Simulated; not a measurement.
Input:

Input:
```yaml
crystal:
  periodic: [false, false, false]
  atoms:
    - {symbol: Nb, position_ang: [-0.00000000, -0.00000000, -0.67651132]}
    - {symbol: Cl, position_ang: [0.00000000, 0.00000000, 1.63158612]}
basis:
  gaussian:
    orbitals: def2-TZVP
magnetization: {spin_polarized: true, initial_magnetization: 4}
correlation: {method: mp2, electrons: outside_noble_gas}
relax: {f_tol: 0.003, max_steps: 100}
```

Q: What final total energy does it print?

A: -516.16512 Eh (MP2/def2-TZVP). The basis has 77 functions.

The spin state was set by rule; other spins were not relaxed.
